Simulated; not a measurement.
The numbers below are computed, except where a source is named.
Species: the antimony ion Sb4+. Configuration: [Kr] 4d10 5s1.

Code: a radial shooting solver on a logarithmic mesh with Libxc functionals. Model: Dirac Kohn-Sham, PBE, spin-unpolarised, spherical densities, point nucleus.

Energy parts (hartree):
part                        energy
total                  -6480.07733
kinetic                 6838.39039
electron-nucleus      -15661.42891
Hartree                 2512.39355
exchange-correlation    -169.43236

Orbitals (lengths in bohr, moments of r in powers of bohr):
orbital  occ.  eigenvalue (hartree)   <1/r>  small-component weight
1s1/2       2             -1114.566   54.33                3.52e-02
2s1/2       2             -170.8982   12.63                7.47e-03
2p1/2       2             -159.9807   12.61                7.49e-03
2p3/2       4             -150.7259   11.70                7.14e-03
3s1/2       2             -34.78154   4.477                2.18e-03
3p1/2       2             -30.31987   4.386                2.12e-03
3p3/2       4             -28.61196   4.164                2.02e-03
3d3/2       4             -20.73622   4.013                1.91e-03
3d5/2       6             -20.38128   3.956                1.88e-03
4s1/2       2              -7.03879   1.771                5.99e-04
4p1/2       2              -5.52870   1.658                5.39e-04
4p3/2       4              -5.21206   1.586                5.09e-04
4d3/2       4              -2.81574   1.322                3.71e-04
4d5/2       6              -2.76890   1.304                3.64e-04
5s1/2       1              -1.82907  0.6694                1.20e-04

The highest occupied level is 5s1/2 at -49.772 eV. Summed over all electrons, <r^2> = 24.83 bohr^2, which gives a Langevin (diamagnetic) susceptibility term of -19.7 x 10^-6 cm^3/mol. The density falls to 0.001 e/bohr^3 at r = 3.13 bohr.

Cost: the calculation behind this needed 0.17 s of wall time on one thread (processor not recorded).
